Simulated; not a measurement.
Species: the einsteinium ion Es48+. Configuration: [Kr] 4d10 4f5. All-electron calculation, non-relativistic Kohn-Sham, LB94 model potential, spin-polarised, spherical densities, point nucleus; open shells are filled with parallel spins first (spin-orbit coupling, left out, can overturn this in heavy ions); relativity is left out, which matters for an element this heavy. Program: a radial shooting solver on a logarithmic mesh with Libxc functionals.

Unscreened Slater integrals over Kohn-Sham orbitals (eV). They are taken over the spin-up orbitals.

| integral | value |
|---|---|
| F0(4f,4f) | 90.414 |
| F2(4f,4f) | 48.582 |
| F4(4f,4f) | 31.884 |
| F6(4f,4f) | 23.388 |
| F0(4f,4d) | 84.730 |
| F2(4f,4d) | 42.004 |
| F4(4f,4d) | 27.155 |
| G1(4f,4d) | 41.481 |
| G3(4f,4d) | 29.054 |
| G5(4f,4d) | 21.477 |
| F0(4f,4p) | 82.732 |
| F2(4f,4p) | 40.839 |
| G2(4f,4p) | 29.845 |
| G4(4f,4p) | 22.416 |
| F0(4f,4s) | 82.093 |
| G3(4f,4s) | 24.708 |
| F0(4d,4d) | 81.475 |
| F2(4d,4d) | 41.673 |
| F4(4d,4d) | 28.381 |
| F0(4d,4p) | 79.729 |
| F2(4d,4p) | 40.872 |
| G1(4d,4p) | 49.451 |
| G3(4d,4p) | 32.025 |
| F0(4d,4s) | 79.130 |
| G2(4d,4s) | 37.538 |
| F0(4p,4p) | 78.378 |
| F2(4p,4p) | 41.046 |
| F0(4p,4s) | 77.829 |
| G1(4p,4s) | 52.435 |
| F0(4s,4s) | 77.346 |

Derived for the open shells (J is the average intra-shell exchange parameter used in DFT+U). 4f: F4/F2 = 0.656, F6/F2 = 0.481, J = (286 F2 + 195 F4 + 250 F6)/6435 = 4.034 eV.

Time and hardware: the run behind this took 0.21 s of wall time on one thread (processor not recorded).
